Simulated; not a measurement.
System: CH2NO, charge 1, multiplicity 1. It need not be the lowest isomer of its formula. SMILES: [OH+]=C=N

Atoms: N1, C2, O3, H4, H5. Bonds: N1-C2, N1-H4, C2-O3, O3-H5.

Optimised bond lengths (Å) and angles (degrees) at several levels: r2SCAN/def2-TZVP with the program; B3LYP-D3(BJ)/def2-TZVP with the program; MP2/def2-TZVP with the program.

| coordinate | r2SCAN/def2-TZVP | B3LYP-D3(BJ)/def2-TZVP | MP2/def2-TZVP |
|---|---|---|---|
| N1-C2 | 1.143 | [?] | 1.150 |
| N1-H4 | 1.008 | [?] | 1.011 |
| C2-O3 | 1.238 | [?] | 1.247 |
| O3-H5 | 0.982 | 0.982 | 0.983 |
| C2-N1-H4 | 178.3 | [?] | 179.1 |
| N1-C2-O3 | 173.6 | [?] | 174.0 |
| C2-O3-H5 | 117.0 | [?] | 115.4 |

**Question.** Complete the blanks.

**Answer.** 
- N1-C2, B3LYP-D3(BJ)/def2-TZVP: 1.140
- N1-H4, B3LYP-D3(BJ)/def2-TZVP: 1.009
- C2-O3, B3LYP-D3(BJ)/def2-TZVP: 1.240
- C2-N1-H4, B3LYP-D3(BJ)/def2-TZVP: 179.3
- N1-C2-O3, B3LYP-D3(BJ)/def2-TZVP: 174.3
- C2-O3-H5, B3LYP-D3(BJ)/def2-TZVP: 117.7
